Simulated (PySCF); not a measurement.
**Electronic absorption of trans-Ti(NHMe2)2F4**

trans-Ti(NHMe2)2F4, C4H14F4N2Ti (singlet state).
SMILES: `C[NH](C)->[Ti]([F])([F])([F])([F])<-[NH](C)C`

Computed with TDDFT CAM-B3LYP/def2-SVPD, vertical, gas phase, core orbitals frozen in the response (PySCF 2.14.0, density-fitted response routines). Isolated species at its PBE0-D3(BJ)/def2-SVP geometry, gas phase.

Task: Predict the UV-vis stick spectrum at this level.

Result: 

| state | E (eV) | E (kJ/mol) | λ (nm) | f | main configurations (H = HOMO, L = LUMO) |
| --- | --- | --- | --- | --- | --- |
| S1 | 5.11 | 493 | 242.7 | 0.0070 | H→L (98%) |
| S2 | 5.11 | 493 | 242.5 | 0.0069 | H→L+1 (98%) |
| S3 | 5.61 | 542 | 220.8 | 0.0000 | H→L+2 (98%) |
| S4 | 5.91 | 570 | 209.7 | 0.0011 | H-1→L (89%) |
| S5 | 5.91 | 571 | 209.6 | 0.0012 | H-1→L+1 (89%) |
| S6 | 6.23 | 602 | 198.9 | 0.0006 | H-2→L (95%) |
| S7 | 6.24 | 602 | 198.8 | 0.0006 | H-2→L+1 (95%) |
| S8 | 6.42 | 619 | 193.2 | 0.0000 | H-1→L+2 (91%) |
| S9 | 6.63 | 640 | 187.1 | 0.0002 | H-4→L+1 (30%), H-5→L (30%), H-3→L (15%) |
| S10 | 6.64 | 641 | 186.6 | 0.0000 | H-4→L+1 (46%), H-5→L (26%), H-3→L (13%) |
| S11 | 6.66 | 642 | 186.2 | 0.0000 | H-5→L+1 (32%), H-4→L (31%), H-3→L+1 (15%) |
| S12 | 6.67 | 643 | 186.0 | 0.0020 | H-4→L (45%), H-5→L+1 (23%), H-3→L+1 (14%) |
| S13 | 6.88 | 664 | 180.2 | 0.0009 | H-2→L+2 (81%) |
| S14 | 7.00 | 676 | 177.0 | 0.0005 | H-3→L (32%), H-5→L+2 (23%), H-5→L (19%) |
| S15 | 7.01 | 676 | 177.0 | 0.0007 | H-4→L+2 (33%), H-3→L+1 (32%), H-5→L+1 (19%) |

Triplets (Tamm–Dancoff): T1 4.99 eV, H→L (95%); T2 4.99 eV, H→L+1 (95%); T3 5.60 eV, H→L+2 (97%); T4 5.68 eV, H-1→L (84%), H-1→L+1 (9%).

The lowest singlet comes at 243 nm (493 kJ/mol) in the ultraviolet; it is weak; its leading configuration is HOMO→LUMO (98%). The largest oscillator strength of a single state is 0.0070. S1/S2, S4/S5, S6/S7, S11/S12 and S14/S15 lie within about 0.01 eV of each other in each set. For S1 the Löwdin share of titanium is at most 5% in HOMO and 79% in LUMO (ligand-to-metal charge transfer by this measure). Orbital energies (eV): HOMO-3 -11.65, HOMO-2 -11.32, HOMO-1 -10.61, HOMO -9.57, LUMO -0.66, LUMO+1 -0.66, LUMO+2 -0.18. Of the 15 states listed, none reaches f = 0.01 and 5 stay under 0.0005. The oscillator strengths of these states sum to 0.022; summed over the whole spectrum of an exact calculation they would give the number of electrons, 110 (Thomas–Reiche–Kuhn). The window holds the lowest 15 singlets.

Cost: the TDDFT CAM-B3LYP/def2-SVPD run behind this (25 atoms in its input) needed 1.7 min on 2 threads of AMD EPYC 9R45, with a peak memory of 3.2 GiB. The host was shared with other jobs, which can slow a run.
